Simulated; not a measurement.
Several settings on one geometry of Mg(OMe)2 (C₂H₆MgO₂) (that of the charge 0 singlet, r2SCAN-D4/def2-SVP). The program on 4 threads of Arm Neoverse V1 on a shared host; times are rough.

| atom | x (Å) | y (Å) | z (Å) |
| --- | --- | --- | --- |
| Mg1 | -0.014 | -0.002 | -0.001 |
| O2 | 0.045 | -0.890 | 1.531 |
| C3 | 0.103 | -1.578 | 2.725 |
| H4 | -0.881 | -2.007 | 3.007 |
| H5 | 0.421 | -0.929 | 3.566 |
| H6 | 0.820 | -2.424 | 2.685 |
| O7 | -0.069 | 0.886 | -1.533 |
| C8 | -0.100 | 1.579 | -2.724 |
| H9 | -1.136 | 1.822 | -3.039 |
| H10 | 0.359 | 1.002 | -3.554 |
| H11 | 0.449 | 2.541 | -2.662 |

Totals from different functionals, basis sets or treatments of relativity can't be compared as stabilities.

B3LYP takes the VWN-RPA correlation.

Q: Give the basis size and estimate the energy, ⟨S²⟩, dipole and time of these runs.

```tsv
run	method	charge	state	further keys
1	RKS PBE0-D3(BJ)/def2-SVP	0	singlet	scf: {lower_state_search: light}; forces asked
2	RKS B3LYP/aug-cc-pVDZ	0	singlet	scf: {omitted_lower_state_checks: [starts]}; forces asked
3	RKS ωB97/def2-SVPD	0	singlet	point_charges: [{charge: 1.00, position_ang: [5.191, 0.031, 0.706]}]; scf: {omitted_lower_state_checks: [starts]}
```

A: 
```tsv
run	functions	energy (Eh)	⟨S²⟩	dipole (D)	wall time
1	104	-429.8007	–	0.01	1.4 s
2	173	-430.4577	–	0.00	3.8 s
3	155	-430.1323	–	–	4.2 s
```
